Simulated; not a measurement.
Species: the hafnium ion Hf4+. Configuration: [Xe] 4f14. Method: scalar-relativistic Kohn-Sham, PBE, spin-polarised, spherical densities, point nucleus; computed with a radial shooting solver on a logarithmic mesh with Libxc functionals.

Radial electron density D(r) = 4 pi r^2 rho(r):

r (bohr)  D(r) (e/bohr)
0.001598          13.91
0.001831          16.95
0.002097          20.55
0.002403          24.77
0.002775          29.97
0.003179          35.62
0.003642          41.96
0.004207          49.39
0.004819          56.96
0.005521          64.86
0.006326          72.79
0.007306          80.81
0.00837           87.54
0.009589          92.93
0.01099           96.53
0.01269           98.03
0.01454           97.24
0.01665           94.66
0.01908           91.15
0.02204           87.88
0.02525           86.83
0.02892           89.17
0.0334            96.10
0.03827           106.2
0.04384           117.7
0.05023           127.2
0.05801           131.6
0.06646           128.4
0.07614           119.3
0.08724           108.3
0.1007            101.0
0.1154            102.2
0.1322            109.9
0.1527            118.3
0.175             117.8
0.2005            105.5
0.2297            85.35
0.2652            66.32
0.3039            59.03
0.3482            62.37
0.3989            68.99
0.4606            70.16
0.5278            62.40
0.6046            49.18
0.6927            35.89
0.8               25.55
0.9166            19.59
1.05              15.69
1.213             12.11
1.389             8.690
1.592             5.498
1.824             2.998
2.106             1.317
2.413            0.5021
2.765            0.1555
3.167           0.03788
3.658          0.006295
4.191         0.0008421

D(r) has 4 maxima, at r = 0.0129, 0.0585, 0.163, 0.436 bohr, and minima at 0.0248, 0.106, 0.309 bohr, inside which lie 1.91, 11.07, 29.81 electrons.

The run behind this took 0.36 s of wall time on one thread (processor not recorded).
